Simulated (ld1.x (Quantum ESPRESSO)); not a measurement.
**Configuration tests for Sc (Z = 21) (TM)**

```json
{"Element": "Sc", "Generator": "ld1.x (Quantum ESPRESSO) 7.5", "Type": "norm-conserving Troullier–Martins (Kleinman–Bylander form)", "Functional": "PBE", "Relativity": "scalar-relativistic", "Frozen core": "[Ne]", "Valence charge": "11", "Reference configuration": "3s2 3p6 3d1 4s1.5 4p0 (charge +0.5)", "Partial waves": "3s (bound): rc 1.75 bohr; 3p (bound): rc 1.70 bohr; 3d (bound): rc 1.70 bohr", "Local potential": "all-electron potential smoothed inside 1.55 bohr (lloc = -1)", "Core correction": "a·sin(br)/r model core, default radius (core density twice the valence density)"}
```

Occupied shells without a wave of their own: 4s. They enter only through the test configuration that unscreens the potential, and ld1.x also counts them in the model core charge.

Energies are relative to the spin-unpolarised reference configuration 3s2 3p6 3d1 4s1.5 4p0; without spin polarisation the order of configurations can differ from experiment. The frozen-core shift is the all-electron ΔE with the core orbitals held at their reference shape minus the fully relaxed ΔE.

ld1.x takes every shell without a wave as core, so the model core holds the 4s electrons as well and exchange and correlation see them twice. This cancels in the reference configuration, but the file is broken for other ones, and its errors say nothing about a proper core correction.

```csv
valence configuration,charge,ΔE all-electron (eV),error AE − PS (meV),frozen-core shift (meV)
3s2 3p6 3d1 4s2 4p0,0,-2.754,+25,-0.2
3s2 3p6 3d1 4s1 4p0,+1,4.142,-117,+0.2
3s2 3p6 3d1 4s0 4p0,+2,16.911,-704,+0.7
3s2 3p6 3d2 4s0 4p0,+1,4.824,-325,+2.7
3s2 3p6 3d1 4s1 4p1,0,0.025,-97,0.0
3s2 3p6 3d0 4s2 4p1,0,0.710,+32,-2.0
3s2 3p6 3d1 4s0 4p2,0,2.920,-275,0.0
```

Levels in the configuration 3s2 3p6 3d2 4s0 4p0:

```tsv
level	all-electron (eV)	pseudo (eV)
3s	-57.878	-58.278
3p	-36.664	-37.021
3d	-6.950	-7.297
```

A variational frozen-core shift is positive and of second order in the change. This column holds negative values, so the frozen-core run of ld1.x carries numerical noise or an error of first order here, and the column gives no more than the rough size of the effect.

Run time: the calculation behind this took 3.1 s on one thread (processor not recorded).
